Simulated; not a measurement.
The same path of F4H2OZr (8 atoms, charge 0, multiplicity 1) was run twice with different band settings. Lost on the way: O6–H8. Made: F2–H8.

The calculation used an electronic-structure code, RKS B3LYP-D4/def2-SVP.

Relaxed end points:

```xyz
8
Properties=species:S:1:pos:R:3
Zr 0.005 0.066 0.014
F 0.291 0.081 1.923
F 1.815 -0.093 -0.578
F -0.536 1.742 -0.731
F -0.756 -1.482 -0.849
O -2.182 -0.081 0.936
H -2.760 -0.785 0.605
H -2.244 -0.076 1.903
```

```xyz
8
Properties=species:S:1:pos:R:3
Zr -0.356 -0.011 -0.217
F -0.400 0.795 2.007
F 1.371 -0.717 0.184
F -0.363 1.816 -0.768
F -0.833 -0.937 -1.815
O -1.893 -0.629 0.941
H -2.678 -1.183 0.885
H -1.216 0.238 2.006
```

Common settings: movable images 7; climbing image yes; spring 5.0 eV/Å²; optimiser quadratic models (default); start path through a guess of the saddle point; iteration limit 60; end points relaxed.

| run | force threshold |
| --- | --- |
| 1 | 0.05 eV/Å |
| 2 | 0.5 eV/Å |

Task: What does each run give, and how far can it be trusted?

Result: Run 1: converged after 19 iterations, highest image 0.801 eV above the first end. The profile has 2 maxima (images 3, 7) with wells between them (image 4): this band takes more than one step, which may be the mechanism or a detour left from its start path. A vibrational analysis at the climbing image gives one clearly imaginary mode, 332i cm⁻¹: a first-order saddle point.
Run 2: converged after 9 iterations, highest image 0.799 eV above the first end. The threshold of 0.5 eV/Å is loose, so the images may lie well off the minimum-energy path. Another band between the same ends (7 images) ends at a top of the same energy, where a vibrational analysis finds 1 clearly imaginary mode.
The orbitals stay closed-shell, which can raise the energy where a bond breaks towards radicals; this wasn't checked here.

Wall-clock times: B3LYP-D4/def2-SVP relaxation (2 runs, 8 atoms), 39 to 46 s each; B3LYP-D4/def2-SVP vibrational analysis, 1.9 min; B3LYP-D4/def2-SVP path search (2 runs, 8 atoms), 4 to 8.1 min each. They ran on 2 threads of Arm Neoverse V1. Launch command: `dft run input.yaml --threads 2 --pin off --max-ram 3072MiB --backend cpu --events-out ev --progress --plain --runs-dir out`. This isn't a like-for-like benchmark. The hosts were shared, and the program was a development build.
